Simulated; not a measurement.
Consider the formal exchange of groups at the Si–B bond: `ClB(Cl)[SiH2][GeH3]` + `C#C` → `C#C[SiH2][GeH3]` + `ClBCl`.

Gas-phase electronic energies from the program, PBE0-D4/def2-TZVP geometries. CCSD(T)/CBS adds triple-zeta CCSD(T) − MP2 to the extrapolated MP2 energy (def2 sets, frozen cores). This one scheme is used for every species. DFT in def2-TZVPP. B3LYP here is the variant with VWN-RPA as its local correlation; programs differ in this. For Ge outer-core shells are correlated without core-valence functions, which leaves a few kJ/mol of doubt a bond. Scalar relativity is left out up to krypton. Each species was taken in one conformer, which may not be the lowest.

```csv
level,ΔE (kJ/mol),difference from CCSD(T)/CBS
PBE-D4,-35.3,8.4
r2SCAN-D4,-43.8,-0.1
PBE0-D4,-38.9,4.8
ωB97X-V,-44.6,-0.9
B2PLYP,-51.4,-7.7
PBE,-39.4,4.3
r2SCAN,-45.0,-1.3
PBE0,-42.8,0.9
B3LYP,-51.5,-7.8
HF/def2-TZVPP,-63.3,-19.6
CCSD/def2-TZVPP,-48.1,-4.4
CCSD(T)/def2-TZVPP,-45.7,-2.0
HF/def2-QZVPP,-64.1,-20.4
MP2/def2-QZVPP,-50.0,-6.3
HF/CBS(def2),-64.2,-20.5
CCSD/CBS(def2),-46.0,-2.3
CCSD(T)/CBS,-43.7,0
```

Largest T1 diagnostic among the species: 0.013.

The D4 term adds +6.8 kJ/mol with B3LYP and +3.9 kJ/mol with PBE0; it sums over pairs of atoms, weighted by their polarisabilities, and B3LYP, whose exchange is more repulsive, gets the larger term. In def2-TZVPP, CCSD(T) changes the Hartree–Fock value by +17.5 kJ/mol (the triples alone add +2.3 kJ/mol) and MP2 changes it by +12.4 kJ/mol. From PBE to PBE0 (25 % exact exchange), in def2-TZVPP and without D4, ΔE moves by −3.4 kJ/mol.

CCSD(T)/CBS has its own doubt, a few kJ/mol and more with outer-core shells, so smaller differences from it don't rank the levels.

Wall times of runs on species here (4 to 10 atoms): PBE-D4/def2-TZVPP single point (4 runs), 0.4 to 3.6 s each on 2 to 4 threads, plus one NVIDIA H100 GPU for one of the runs; MP2/def2-QZVPP single point (2 runs), 4.2 to 34 s each on 2 to 4 threads, plus one NVIDIA H100 GPU for one of the runs. They ran on AMD EPYC 7R13 or Arm Neoverse N1 (where recorded). Some hosts and some GPUs were shared with other jobs. The program was a development build.
